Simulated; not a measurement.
Basis-set extrapolation for CH$_{9}$NOSi$_{2}$, SMILES `CN([SiH3])[SiH2]O` (PBE0-D4/def2-TZVP geometry, frozen core, the Gaussian-basis code of the program). Multiplicity 1, RHF reference.

```csv
,def2-TZVPP,def2-QZVPP
HF,-750.473994,-750.501462
MP2 correlation,-0.881689,-0.946185
CCSD(T) correlation,-0.969518,not run
```

Energies in hartree. Use E(X) = E(∞) + A·exp(−7.88·√X) for Hartree–Fock and E(X) = E(∞) + B·X^(−2.97) for correlation, with X = 3 and 4, and add CCSD(T) minus MP2 of the smaller set to the MP2 limit.

Question: What is the CCSD(T) energy at the basis-set limit?

Answer: HF limit: -750.501462 + (-0.027468) × 0.13774 = -750.50525. MP2 limit: -0.946185 + (-0.064496) × 0.74074 = -0.99396. Higher-order term: -0.969518 − (-0.881689) = -0.08783. Total: -751.58704 hartree, 3.91 eV below CCSD(T)/def2-TZVPP.

Wall-clock time of a run on this molecule: PBE0-D4/def2-TZVP relaxation, 1.9 min. It ran on one NVIDIA H100 GPU, with 2 threads of AMD EPYC 7R13. Shared host and GPU; development build.
